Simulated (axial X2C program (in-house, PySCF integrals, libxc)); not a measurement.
SiAt⁺: from the spin-free to the two-component result

Calculated with an axial X2C code built on PySCF integrals. Spin-free means the one-electron spin-free X2C Hamiltonian; two-component (2c) means X2C with spin–orbit coupling and atomic mean-field two-electron Coulomb and Gaunt terms, so the difference of the two also holds small scalar two-electron terms. Basis: At dyall-cv3z [12s14p10d5f1g], Si dyall-v3z [8s7p2d1f] (cores contracted in-house); Gaussian nuclei, density fitting, unrestricted open shells. Masses: At 209.987 u, Si 27.977 u.

Spin-free state: M_S = 0, Λ = 0 (closed shell); fragments At + Si+.

| level | Re (Å) | ωe (cm⁻¹) | De (eV) | μ (D) |
| --- | --- | --- | --- | --- |
| PBE0 | 2.408 | 417.1 | 4.104 | 5.00 |
| HF | 2.405 | 424.2 | 2.401 | 5.76 |
| CCSD | 2.411 | 422.4 | 3.690 | n/a |
| CCSD(T) | 2.422 | 413.3 | 3.921 | n/a |
| LDA | 2.410 | 407.2 | 4.936 | 4.87 |

Correlated methods: 10 electrons correlated (number of frozen shells: At 5 s, 4 p, 3 d, 1 f; Si 2 s, 1 p), 204 virtual spin orbitals or spinors in MP2, 88 natural virtuals in coupled cluster.

Dipoles are positive if Si is the positive end and refer to the centre of mass.

Two-component determinant lowest at the distance of the search:

Ω = 0 (closed shell); fragments At + Si+.

```
  level  Re (Å)  ωe (cm⁻¹)  De (eV)  μ (D)
   PBE0   2.438      387.9    3.503   4.71
     HF   2.433      398.9    1.710   5.38
   CCSD   2.440      394.0    3.066    n/a
CCSD(T)   2.450      385.5    3.283    n/a
    LDA   2.441      377.7    4.292   4.63
```

(1) From the two tables, how do the constants change at the CCSD(T) level (2c against spin-free)?

The state is a single determinant with fixed occupations, the lowest that a limited PBE0 search found. Closed shells are restricted here (equal orbitals for both partners); the stretched side of such a curve lies too high. De is counted from the lowest determinant-based energies of the atoms at the same level, without counterpoise correction. CCSD and (T) use frozen natural virtuals with an MP2 correction for the truncation; (T) itself is uncorrected, so its De runs slightly low. A 2c atom that is not at its ground J level misses part of its spin–orbit lowering, and De is too large by that part (0.04 eV or less for light atoms). This holds for PBE0, CCSD, CCSD(T), LDA. The functionals have no current-density term, which raises determinants with orbital currents, atoms included. The T1 diagnostic is large, a sign of multireference character. With the outer-core shells frozen, correlated bond lengths of heavy atoms tend to come out a few hundredths of an ångström too long.

## Answers

(1) At the CCSD(T) level Re increases by 0.028 Å and ωe drops by 27.8 cm⁻¹; De is not compared, since the atomic limits differ or miss part of their spin–orbit lowering.

Run times: 8 timed runs behind this (inputs of 2 atoms) took 2.6 to 29 s of wall time each (median 5.7 s), on one thread of AMD EPYC 7B13 (Zen 3). The hosts were shared with other jobs.
